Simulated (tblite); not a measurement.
Method: GFN2-xTB as coded in tblite; computed harmonic values from a numerical Hessian at the method's own geometry, unscaled. Against measured fundamentals such values can be off by several per cent, at times by over 20. Modes of hydrogen on phosphorus and silicon can be 10 to 20 % off. One conformer each. Thermal functions are those of the rigid rotor and harmonic oscillator, without mixing of conformers.

Task: Order these by their ideal-gas entropy at 200 K and 1 bar, highest first (J/(mol K)).
A. `CCC1=C(C)CCP1`
B. `C=CPCCP/C=C\C`
C. `CCC1=C(C)CPC1`
D. `C(=O)(N([SiH2]OCC)C)C`
E. `CSc1cc(C)ccc1F`
F. `C=C[C@@H]1CC[C@@H](C)P1`
G. `CCc1scnc1Cl`

Result: B (413.8), D (396.9), E (376.9), A (353.5), C (349.9), F (344.5), G (341.0).

```tsv
SMILES	atoms	mass (u)	symmetry number	modes under 300 cm⁻¹	ZPE (kJ/mol)	S translation (J/(mol K))	S rotation	S vibration	S	Cp
C=CPCCP/C=C\C	23	160.06	1	10	482.5	163.9	123.1	126.9	413.8	146.2
CCO[SiH2]N(C)C(C)=O	22	147.07	1	11	465.0	162.8	119.6	114.5	396.9	145.5
CSc1cc(C)ccc1F	19	156.04	1	8	379.7	163.5	121.1	92.2	376.9	125.8
CCC1=C(C)CCP1	21	128.08	1	6	470.1	161.1	116.2	76.2	353.5	114.9
CCC1=C(C)CPC1	21	128.08	1	6	469.5	161.1	116.6	72.3	349.9	114.2
C=C[C@@H]1CC[C@@H](C)P1	21	128.08	1	6	471.2	161.1	116.0	67.5	344.5	109.7
CCc1scnc1Cl	14	146.99	1	5	262.9	162.8	118.0	60.2	341.0	98.0
```

Entropies and Cp are for 200 K and 1 bar.

Timing: 5 of the runs behind this (GFN2-xTB harmonic vibrations; inputs of 14 to 23 atoms) took 0.66 to 3.4 s of wall time each (median 1.6 s), on one thread of various AMD EPYC, Arm Neoverse and Intel Xeon processors. The hosts were shared with other jobs, which can slow a run.
